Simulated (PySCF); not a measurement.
A mixed set of molecules.

All values: PBE0/def2-SVPD (PySCF) at PBE0-D3(BJ)/def2-SVP geometries, gas phase, one conformer each. Core orbitals are frozen in the response; Δα² is half the sum of the squared differences of the principal polarisabilities. The calculation is non-relativistic, for gallium too.

(1) Rank by dipole moment, lowest first.
A. `[F:1][CH:2]([F:3])[S:4][c:5]1[cH:6][cH:7][cH:8][cH:9][cH:10]1` with F1–C2–S4–C5 57°, C2–S4–C5–C6 79° (PhSCHF2)
B. `[CH3:1][O:2][SiH2:3][NH2:4]` with C1–O2–Si3–N4 175°, O2–Si3–N4–H 75° and -68°
C. 1,2-benzisothiazole, `C1=CC=C2SN=CC2=C1`
D. `C#[C][GaH][CH3]`
E. `[Cl:1][B:2]([Cl:3])[C@H:4]1[C@H:5]2[CH:6]=[CH:7][C@@H:8]1[CH:9]=[CH:10]2` with Cl1–B2–C4–C5 -147°

(2) Rank by HOMO–LUMO gap, lowest first.
A. `c1c(cccc1)SC(F)F`
B. `C#[C][GaH][CH3]`
C. `c12c(cns2)cccc1`
D. `CO[SiH2]N`
E. `ClB(Cl)[C@H]1[C@H]2C=C[C@@H]1C=C2`

(3) Rank by HOMO energy, lowest first.
A. `FC(F)Sc1ccccc1`
B. `C1=C[C@H]2C=C[C@@H]1[C@H]2B(Cl)Cl`
C. `CO[SiH2]N`
D. `C#[C][GaH][CH3]`

Results:

(1) B (0.43 D), D (0.65 D), A (1.00 D), E (1.73 D), C (2.82 D).

(2) C (5.34 eV), E (5.51 eV), B (6.10 eV), A (6.33 eV), D (8.35 eV).

(3) C (-7.85 eV), D (-7.72 eV), A (-7.33 eV), B (-6.80 eV).

All values together:

```json
{"SMILES": "FC(F)Sc1ccccc1", "formula": "C7H6F2S", "μ (D)": "1.00", "HOMO (eV)": "-7.33", "LUMO (eV)": "-0.99", "α (Å³)": "15.22", "Δα (Å³)": "7.78", "electrons": "82", "α per electron (Å³)": "0.186", "ΔSCF removal energy (eV)": "9.12"}
{"SMILES": "c1ccc2sncc2c1", "formula": "C7H5NS", "μ (D)": "2.82", "HOMO (eV)": "-6.81", "LUMO (eV)": "-1.47", "α (Å³)": "15.31", "Δα (Å³)": "10.60", "electrons": "70", "α per electron (Å³)": "0.219", "ΔSCF removal energy (eV)": "8.56"}
{"SMILES": "ClB(Cl)[C@H]1[C@H]2C=C[C@@H]1C=C2", "formula": "C7H7BCl2", "μ (D)": "1.73", "HOMO (eV)": "-6.80", "LUMO (eV)": "-1.28", "α (Å³)": "16.30", "Δα (Å³)": "3.93", "electrons": "88", "α per electron (Å³)": "0.185", "ΔSCF removal energy (eV)": "–"}
{"SMILES": "C#[C][GaH][CH3]", "formula": "C3H5Ga", "μ (D)": "0.65", "HOMO (eV)": "-7.72", "LUMO (eV)": "-1.62", "α (Å³)": "9.38", "Δα (Å³)": "4.93", "electrons": "54", "α per electron (Å³)": "0.174", "ΔSCF removal energy (eV)": "9.71"}
{"SMILES": "CO[SiH2]N", "formula": "CH7NOSi", "μ (D)": "0.43", "HOMO (eV)": "-7.85", "LUMO (eV)": "0.50", "α (Å³)": "7.84", "Δα (Å³)": "1.88", "electrons": "42", "α per electron (Å³)": "0.187", "ΔSCF removal energy (eV)": "9.89"}
```

Conformers: `[F:1][CH:2]([F:3])[S:4][c:5]1[cH:6][cH:7][cH:8][cH:9][cH:10]1` with F1–C2–S4–C5 57°, C2–S4–C5–C6 79°; `[Cl:1][B:2]([Cl:3])[C@H:4]1[C@H:5]2[CH:6]=[CH:7][C@@H:8]1[CH:9]=[CH:10]2` with Cl1–B2–C4–C5 -147°; `[CH3:1][O:2][SiH2:3][NH2:4]` with C1–O2–Si3–N4 175°, O2–Si3–N4–H 75° and -68°.

A dash marks a removal energy that wasn't run or isn't settled.

Cost: 5 timed runs behind this (TDDFT PBE0/def2-SVPD; inputs of 9 to 17 atoms) took 56 s to 12 min of wall time each (median 1.7 min), on one thread (processor not recorded).
